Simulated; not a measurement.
Ionisation ladder of iodine, from I I to I XXII. Each ion is in the ground configuration listed by NIST, and IE = E(next ion) - E(this ion). Calculated with a radial shooting solver on a logarithmic mesh with Libxc functionals: scalar-relativistic Kohn-Sham, exchange-only LDA, spin-polarised, spherical densities, point nucleus; open shells are filled with parallel spins first (spin-orbit coupling, left out, can overturn this in heavy ions).

species,configuration,"IE, Delta-SCF (eV)",<r> HOMO (bohr),"IE, NIST (eV)",kind,error (eV)
I I,[Kr] 4d10 5s2 5p5,9.438,2.52,10.451,exp.,-1.013
I II,[Kr] 4d10 5s2 5p4,17.358,2.35,19.131,exp.,-1.773
I III,[Kr] 4d10 5s2 5p3,29.347,2.21,29.57,exp.,-0.223
I IV,[Kr] 4d10 5s2 5p2,39.236,2.12,40.36,exp.,-1.121
I V,[Kr] 4d10 5s2 5p1,49.459,2.04,51.52,exp.,-2.061
I VI,[Kr] 4d10 5s2,73.872,1.74,74.4,semi-emp.,-0.528
I VII,[Kr] 4d10 5s1,87.747,1.70,87.6,semi-emp.,+0.137
I VIII,[Kr] 4d10,149.21,0.897,150.8,exp.,-1.6
I IX,[Kr] 4d9,172.36,0.877,171,theory,+1.4
I X,[Kr] 4d8,196.24,0.859,197,theory,-0.8
I XI,[Kr] 4d7,220.79,0.842,221,theory,-0.1
I XII,[Kr] 4d6,245.92,0.826,247,theory,-1.1
I XIII,[Kr] 4d5,279.40,0.808,279,theory,+0.4
I XIV,[Kr] 4d4,306.63,0.794,307,theory,-0.4
I XV,[Kr] 4d3,334.46,0.781,335,theory,-0.5
I XVI,[Kr] 4d2,362.85,0.768,365,theory,-2.2
I XVII,[Kr] 4d1,391.74,0.756,393,theory,-1.3
I XVIII,[Kr],507.89,0.710,505,theory,+2.9
I XIX,[Ar] 3d10 4s2 4p5,538.59,0.703,535,theory,+3.6
I XX,[Ar] 3d10 4s2 4p4,569.10,0.695,569,theory,+0.1
I XXI,[Ar] 3d10 4s2 4p3,609.30,0.688,601,theory,+8.3
I XXII,[Ar] 3d10 4s2 4p2,641.57,0.681,649,theory,-7.4

Reference values: NIST Atomic Spectra Database (exp. = measured, semi-emp. = semi-empirical, theory = theoretical value adopted there). Errors are taken from the NIST values before rounding. The ionisation energy per charge of the ion left behind rises most, in proportion, at I VIII ([Kr] 4d10), from 12.535 to 18.651 eV. Against the entries that are not theoretical the mean signed error is -3.5 % and the largest -9.7 %. Open shells are spherical and high-spin; term and fine-structure splittings are not resolved. Spin-orbit splitting is averaged out at the scalar-relativistic level.

Run times: 23 timed runs behind this took 0.23 to 4.7 s of wall time each (median 0.29 s), on one thread (processor not recorded).
